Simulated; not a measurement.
Problem. The mean radii <r> (bohr) of the occupied orbitals of an atom or ion are listed with their occupations. Method: Dirac Kohn-Sham, BLYP, spin-unpolarised, spherical densities, finite nucleus; Fermi nuclear charge, rms radius of each element as measured or else 0.836 A^(1/3) + 0.57 fm; computed with a radial shooting solver on a logarithmic mesh with Libxc functionals.

| orbital | occ. | <r> |
|---|---|---|
| 1s1/2 | 2 | 0.01481 |
| 2s1/2 | 2 | 0.06145 |
| 2p1/2 | 2 | 0.05008 |
| 2p3/2 | 4 | 0.05961 |
| 3s1/2 | 2 | 0.1582 |
| 3p1/2 | 2 | 0.1488 |
| 3p3/2 | 4 | 0.1653 |
| 3d3/2 | 4 | 0.1428 |
| 3d5/2 | 6 | 0.1477 |
| 4s1/2 | 2 | 0.3204 |
| 4p1/2 | 2 | 0.3159 |
| 4p3/2 | 4 | 0.3405 |
| 4d3/2 | 3 | 0.3276 |

Name the element and its charge. Open shells, if any, fill j = l - 1/2 first.

Solution. Z = 87, francium, charge +48: Fr48+ in [Kr] 4d3. The 1s radius gives Z: for a bare nucleus <r> = (2 gamma + 1)/(2Z) with gamma = sqrt(1 - (Z/c)^2), 0.01463 bohr for Z = 87, and screening makes it slightly larger (0.01481 here). The occupations add up to 39, and the charge is Z minus that.

The run behind this needed 0.14 s (wall time) on one thread (processor not recorded).
